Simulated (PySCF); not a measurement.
Screening by computed properties: pick the candidate that meets the target.

All species are isolated and taken at one optimised geometry, non-relativistic unless stated; the electronic structure was computed with PySCF and density fitting.

Dipoles, sizes and rotational constants follow the conformer. The torsions of the flexible species, by atom-mapped SMILES:
- `[CH2+:1][CH:2][C:3]([CH3:4])([CH3:5])[NH:6][CH:7]=[O:8]`: C1–C2–C3–C4 -95°, C2–C3–N6–C7 -148°, C3–N6–C7–O8 9°
- `[CH2:1]=[CH:2][O:3][Si:4]([Cl:5])[O:6][CH3:7]`: C1–C2–O3–Si4 0°, C2–O3–Si4–Cl5 66°, O3–Si4–O6–C7 -168°
- `[CH3:1][C:2]([CH3:3])=[CH:4][CH2:5][NH:6][CH:7][O-:8]`: C2–C4–C5–N6 87°, C4–C5–N6–C7 103°, C5–N6–C7–O8 41°
- `[H]/[C:1]=[CH:2]/[O:3][Si@H:4]([Cl:5])[O:6][CH3:7]`: C1–C2–O3–Si4 -5°, C2–O3–Si4–Cl5 -60°, O3–Si4–O6–C7 64°
- `[OH:1][CH:2][c:3]1[cH:4][cH:5][o:6][n:7]1`: O1–C2–C3–C4 180°, H–O1–C2–C3 0°

Question: Wanted: smallest rotational constant above 1.5 GHz (GFN2-xTB) and isotropic g value above 2.003 (unrestricted B3LYP/pcH-1, mean-field spin–orbit), at GFN2-xTB geometries. Which candidate meets both?
A. `CC(C)=CCN[CH][O-]` [radical]
B. `[Si@H](OC)(Cl)O/C=[C]/[H]` [radical]
C. `[CH2+][CH]C(C)(C)NC=O` [radical]
D. `O(C=C)[Si](Cl)OC` [radical]
E. `O[CH]C1=NOC=C1` [radical]
F. `Cl[CH]C#CCCl` [radical]

Answer: E. Computed values:
```csv
species,smallest rotational constant,isotropic g value
Cl[CH]C#CCCl [radical],0.671 GHz,2.00612
CC(C)=CCN[CH][O-] [radical],0.798 GHz,2.00259
O(C=C)[Si](Cl)OC [radical],0.921 GHz,2.00170
[Si@H](OC)(Cl)O/C=[C]/[H] [radical],0.995 GHz,2.00224
[CH2+][CH]C(C)(C)NC=O [radical],1.408 GHz,2.00430
O[CH]C1=NOC=C1 [radical],1.633 GHz,2.00377
```

Run times: 6 timed runs behind this (inputs of 9 to 19 atoms) took 18 s to 1.7 min of wall time each (median 65 s), on one thread of various AMD EPYC and Arm Neoverse processors. The hosts were shared with other jobs.
